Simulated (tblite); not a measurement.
Run record: tight-binding relaxation, `[Ga]([CH3])([O][GeH3])[CH]=C`.

Computed with GFN2-xTB geometry optimisation, gas phase (tblite 0.8.0). Start geometry: from a force field or distance geometry. A driver script takes a list of jobs; this job's settings line and coordinates (Å) are shown.

Command:
```bash
OMP_NUM_THREADS=1 python probes_run.py task.json out
```

Input:
```
{"job": {"kind": "relax", "xc": "GFN2-xTB", "basis": "xTB"}, "charge": 0, "multiplicity": 1}
C     -2.698100    -0.804800     0.767000
C     -1.960000     0.254400     0.384000
Ga    -0.267300     0.244800    -0.682900
C      0.731500     1.771400     0.086300
O      0.348300    -1.579100    -1.399600
Ge     2.023700    -1.283600    -0.828500
H     -2.420500    -1.824500     0.473600
H     -3.596600    -0.662200     1.362700
H     -2.333700     1.218100     0.742700
H      0.670500     1.460000     1.164500
H      1.830700     1.891800    -0.101200
H      0.303200     2.789900    -0.010000
H      1.882400    -0.939300     0.696900
H      2.956200    -2.492700    -1.089400
H      2.525300    -0.036100    -1.588100
```

Output:
```
step      E/eV     max force
  0    -493.47789    1.991
  1    -493.65213    1.599
  2    -493.77762    0.962
  3    -493.84068    0.825
  4    -493.91665    0.887
  5    -493.95636    0.874
  6    -494.00693    0.572
  7    -494.05601    0.738
  8    -494.11551    0.760
  9    -494.16000    0.555
... (105 lines left out)
115    -494.84237    0.018
116    -494.84247    0.020
117    -494.84256    0.021
118    -494.84263    0.018
119    -494.84270    0.014
120    -494.84274    0.012
121    -494.84277    0.014
122    -494.84278    0.010
123    -494.84280    0.010
124    -494.84282    0.010
```

«max force» is the largest atomic force in eV/Å.

Question: From which step on does the largest force stay under 0.1 eV/Å, and how much energy is left to gain from there?

Answer: From step 94 (0.076 eV/Å), 4.8 meV above the end.

Main results: energy lowered by 31.5 kcal/mol over 124 steps; largest atomic force 0.010 eV/Å at the end.

Question: Give the final coordinates.

Answer: 1.177 Å rms from the input after alignment:
```
atom  x, y, z in Å
C1    -2.3626   -1.1678    0.3416
C2    -2.0789    0.1164    0.4988
Ga3   -0.2019    0.8299    0.1779
C4     0.6714    2.6742    0.2625
O5     0.9404   -0.4378   -0.2876
Ge6    1.8840   -1.8180   -0.7118
H7    -1.5983   -1.8748    0.0410
H8    -3.3521   -1.5788    0.5012
H9    -2.8574    0.8128    0.8030
H10    1.1010    2.8424    1.2522
H11    1.4770    2.7004   -0.4737
H12   -0.0405    3.4732    0.0523
H13    2.7254   -2.1817    0.4796
H14    0.9497   -2.9443   -1.0697
H15    2.7382   -1.4381   -1.8891
```

Time: 0.67 s of wall time. Hardware: Arm Neoverse V2, one thread, shared host with 96 logical CPUs at a one-minute load of 32.
Labels such as C1 count atoms from 1, the log's own numbers from 0.
